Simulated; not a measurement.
Reactions of C$_{2}$H$_{6}$FMgN (`C[N](C)[Mg][F]`).

Gas-phase electronic energies from the program, PBE0-D4/def2-TZVP geometries. CBS: MP2 limit from def2 TZ/QZ plus the TZ coupled-cluster correction, frozen cores. This one scheme is used for every species. Functionals use def2-TZVPP. For Br, Ge, K, Mg outer-core shells are correlated without core-valence functions, which leaves a few kJ/mol of doubt a bond. Scalar relativity is left out up to krypton. One conformer a species, not always the lowest.

```json
{"reaction": "`C[N](C)[Mg][F]` + `C[S][K]` → `C[S][Mg][F]` + `C[N](C)[K]`", "ωB97M-V (eV)": "0.57", "HF/CBS(def2) (eV)": "0.70"}
{"reaction": "`C[N](C)[Mg][F]` + `CN(C)[Si]O` → `C[N](C)[Mg][N](C)C` + `O[Si]F`", "ωB97M-V (eV)": "0.56", "HF/CBS(def2) (eV)": "0.53"}
{"reaction": "`C[N](C)[Mg][F]` + `[ZnH][Br]` → `[F][Mg][Br]` + `C[N](C)[ZnH]`", "ωB97M-V (eV)": "-0.16", "HF/CBS(def2) (eV)": "-0.07"}
{"reaction": "`C[N](C)[Mg][F]` + CH₄ → `[CH3][Mg][F]` + `CNC`", "ωB97M-V (eV)": "0.53", "HF/CBS(def2) (eV)": "0.57"}
{"reaction": "`C[N](C)[Mg][F]` + `[F][GeH]` → `[F][MgH]` + `C[N](C)[Ge][F]`", "ωB97M-V (eV)": "-0.81", "HF/CBS(def2) (eV)": "-0.64"}
{"reaction": "`C[N](C)[Mg][F]` + `[OH][Mg][OH]` → `[OH][Mg][F]` + `C[N](C)[Mg][OH]`", "ωB97M-V (eV)": "0.01", "HF/CBS(def2) (eV)": "0.00"}
```

Give the CCSD(T)/CBS values in the same order. (Estimate.)

The calculation gave: 0.59, 0.57, -0.12, 0.59, -0.81, 0.00 eV.

Largest T1 diagnostic: 0.015, for `C[N](C)[ZnH]`.

Wall times of runs on species here (3 to 19 atoms): PBE0-D4/def2-TZVPP single point (19 runs), 0.25 to 13 s each on 2 to 4 threads, plus one NVIDIA H100 GPU for one of the runs; PBE0-D4/def2-TZVP vibrational analysis (17 runs), 1.7 s to 11 min each on 2 to 4 threads. They ran on various AMD EPYC, Arm Neoverse and Intel Xeon processors (where recorded). Some hosts and some GPUs were shared with other jobs. The program was a development build.
